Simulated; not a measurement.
Program: an electronic-structure code. Geometries: PBE0-D4/def2-TZVP. ΔE: electronic, gas phase. CCSD(T)/CBS is the MP2 limit (def2-TZVPP, def2-QZVPP) plus CCSD(T) − MP2 in def2-TZVPP, frozen cores. DFT in def2-TZVPP. B3LYP here is the variant with VWN-RPA as its local correlation; programs differ in this. Each species was taken in one conformer, which may not be the lowest.

Consider the ligand exchange at the Si–C bond: `OC([SiH3])O[SiH3]` + `NCN` → `NCN[SiH3]` + `OCO[SiH3]`.

Problem. Is it downhill or uphill in electronic energy at CCSD(T)/CBS, and by how much? (Best estimate.)

Solution. The program gave: Downhill: ΔE = -0.68 eV.

Problem. What do these levels give: ωB97M-V, B3LYP, CCSD/def2-TZVPP, CCSD(T)/def2-TZVPP, MP2/def2-QZVPP, HF/CBS(def2)? (An estimate is asked.)

Solution. Computed: ωB97M-V -0.66, B3LYP -0.70, CCSD/def2-TZVPP -0.71, CCSD(T)/def2-TZVPP -0.67, MP2/def2-QZVPP -0.73, HF/CBS(def2) -0.89 eV.

Largest T1 diagnostic among the species: 0.013.

From PBE to PBE0 (25 % exact exchange), in def2-TZVPP and without D4, ΔE moves by −0.07 eV. The D4 term adds +0.03 eV with B3LYP and +0.02 eV with PBE0; it sums over pairs of atoms, weighted by their polarisabilities, and B3LYP, whose exchange is more repulsive, gets the larger term.

Wall-clock times of runs on species here (9 to 13 atoms): PBE0-D4/def2-TZVPP single point (4 runs), 1.9 to 4.6 s each; CCSD(T)/def2-TZVPP single point (4 runs), 33 s to 5.6 min each. They ran on 2 to 4 threads of Arm Neoverse V1 or Arm Neoverse V2. The hosts were shared, so the times are rough. The program was a development build.
